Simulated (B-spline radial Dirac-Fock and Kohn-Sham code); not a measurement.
Elastic scattering of 392 eV electrons by the Mt atom

These are calculated numbers from a radial B-spline solver; the model is relativistic (Dirac) partial waves in the static field of the Dirac-Fock atom with Furness-McCarthy exchange, without polarisation or absorption potentials.

| θ (°) | dσ/dΩ (a₀²/sr) | Sherman function |
| --- | --- | --- |
| 0 | 111 | 0.000 |
| 10 | 30.6 | -0.010 |
| 20 | 1.35 | -0.106 |
| 30 | 2.61 | 0.089 |
| 40 | 1.35 | 0.204 |
| 50 | 0.0244 | 0.908 |
| 60 | 0.599 | -0.287 |
| 70 | 0.940 | -0.163 |
| 80 | 0.350 | -0.106 |
| 90 | 0.0314 | 0.987 |
| 100 | 0.189 | 0.114 |
| 110 | 0.162 | -0.105 |
| 120 | 0.0691 | -0.574 |
| 130 | 0.264 | -0.129 |
| 140 | 0.328 | -0.041 |
| 150 | 0.0503 | 0.043 |
| 160 | 0.192 | 0.024 |
| 170 | 1.08 | 0.001 |
| 180 | 1.65 | 0.000 |

Question: What integrated cross sections go with this distribution?

Answer: The total elastic cross section is 14.1 a₀², the first transport cross section 3.79 a₀² and the second, weighted with (3/2) sin²θ, 4.97 a₀². The mean deflection is ⟨1 − cos θ⟩ = 0.269, and 8.8 % of the collisions scatter beyond 90°.

On this grid of angles the cross section has minima near 20°, 50°, 90°, 120°, 150°, from interference among the few low partial waves with large phase shifts.
